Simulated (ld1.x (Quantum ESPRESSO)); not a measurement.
## Pseudopotential generation for Bi (Z = 83): RRKJ, PBE, scalar-relativistic.

ld1.x (Quantum ESPRESSO) 7.5 input, shortened:

```
&input
   title='Bi', zed=83., rel=1, dft='PBE', iswitch=3,
   config='[Xe] 4f14 5d10 6s2 6p2.5 6d-2'
 /
 &inputp
   pseudotype=2, tm=.false., lloc=2,
   nlcc=.false.
 /
3
6S  1  0   2.00   0.00  2.00  2.00  0.0
6P  2  1   2.50   0.00  2.45  2.45  0.0
6D  3  2  -2.00   0.20  2.20  2.20  0.0
 &test
   configts(1)='6s2 6p2.5'
 /
```

Q: Does the generator finish with these settings?

A: No. ld1.x (Quantum ESPRESSO) 7.5 stopped with "compute_chi: n is too large": the Bessel-function wave could not be built (negative determinant in compute_phi), and the routine for χ then failed on it.

Cost: the run behind this lasted 0.87 s of wall time on one thread (processor not recorded).
